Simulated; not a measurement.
```yaml
crystal:
  periodic: [false, false, false]
  atoms:
    - {symbol: C, position_ang: [-0.183375, 1.524300, 0.065332]}
    - {symbol: N, position_ang: [-0.414595, 0.426455, 0.636964]}
    - {symbol: Si, position_ang: [-1.145592, -2.355747, -0.280410]}
    - {symbol: Br, position_ang: [-1.445592, -2.355747, -0.580410]}
    - {symbol: H, position_ang: [0.441537, 1.636403, -0.835005]}
    - {symbol: H, position_ang: [-0.614920, 2.451058, 0.459579]}
    - {symbol: H, position_ang: [1.154227, -0.908929, -1.084794]}
    - {symbol: H, position_ang: [0.915776, -1.751036, 1.205791]}
basis:
  gaussian: {orbitals: STO-3G}
total_charge: -1
magnetization: {spin_polarized: true, initial_magnetization: 1}
hamiltonian: {xc: {name: PBE0-DH}}
scf: {lower_state_search: off}
```

```sh
$ dft run in.yaml --threads 4 --pin off --events-out ev --progress --plain --max-ram 10444MiB
```

Output, abridged:

```
Functional definition: PBE0-DH
490 factors; integrals over basis functions are off by at most 4.0e-5 eV
mean field evaluation 1: about -77716.5932 eV, gradient 8.2e1 eV
mean field evaluation 2: about -77717.1058 eV, gradient 8.2e1 eV
mean field evaluation 4: about -77754.3584 eV, gradient 3.2e1 eV
mean field evaluation 8: about -77786.2519 eV, gradient 1.1e1 eV
mean field evaluation 16: about -77790.8945 eV, gradient 3.6e0 eV
a density is far from that of the atoms, so the factors are made again for it
520 factors; integrals over basis functions are off by at most 3.6e-5 eV
mean field evaluation 32: about -77712.4800 eV, gradient 8.9e1 eV
mean field -77791.13418195 eV, -2858.7714524621 hartree, gradient 2.9e-6 eV, S^2 1.771568; 1 other end points of the search recorded, 0 dependent functions left out
16 core orbitals not correlated: weight in the atoms' cores, before any rotation towards them, 0.605 or more for the frozen orbitals, at most 0.161 for the correlated occupied ones
reference -77791.13419324 eV, -2858.7714528770 hartree; 18, 17 occupied and 7, 8 virtual orbitals, 520 factors
second order -4.36422640 eV of doubles, -0.00000000 eV of singles
Total energy: -77791.67972154 eV, -2858.7915006722 hartree
Checks for a lower state left out: stability, starts, cluster_reference, orbital_swaps, neighbouring_geometries, increment
```

In this input one atom was put on top of another. The run converged. The result belongs to that input, not to the molecule as meant.
